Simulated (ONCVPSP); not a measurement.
# hafnium (Hf): ONCV pseudisation with PBEsol, scalar-relativistic reference atom.

```
Element                 : hafnium (Hf)
Generator               : ONCVPSP 4.0.1
Type                    : optimised norm-conserving Vanderbilt (ONCV)
Functional              : PBEsol
Relativity              : scalar-relativistic
Frozen core             : [Xe] 4f14
Valence charge          : 4
Reference configuration : 5d2 6s2
Partial waves           : 6s: rc 3.10 bohr, ncon 3, nbas 7, qcut 2.3 1/bohr, 2 projectors, debl 1.7 Ha; p scattering state at 0.14 Ha: rc 3.25 bohr, ncon 3, nbas 6, qcut 2.2 1/bohr, 2 projectors, debl 1.3 Ha; 5d: rc 3.10 bohr, ncon 4, nbas 8, qcut 5.3 1/bohr, 2 projectors, debl 0.5 Ha
Local potential         : polynomial inside 2.90 bohr (lpopt 3, dvloc0 -1 Ha)
Core correction         : polynomial model core, fcfact 0.35
```

In the p channel the program set the typed energies aside and used 0.050, 1.350 Ha.

All-electron outer shells of the reference configuration (PBEsol, scalar-relativistic, ld1.x):

```tsv
shell	level (eV)	outermost node (bohr)	outermost maximum (bohr)
4f	-16.86	–	0.45
6s	-5.13	1.37	2.89
5d	-2.71	0.67	1.69
```

(1) Estimate the cutoffs (Ha) at which the residual kinetic energy of the hardest occupied pseudo-wave falls to 1 and 0.1 mHa per electron.

(2) What does a ghost test show?

(3) Which valence shell sets the plane-wave cutoff?

Results:

(1) 8.8 Ha and 11 Ha.

(2) No bound ghost flagged; GHOST(+) flagged for s at 42.9 eV, p at 55.8 eV.

(3) 5d: 9 Ha for 1 mHa per electron, against 2 Ha for 6s.

Its largest configuration-test error is -57 meV (5d2 6s0). 1 of 4 tests not solved or not reliable.

The ONCVPSP run behind this took 4.2 s (wall time) on one thread (processor not recorded).
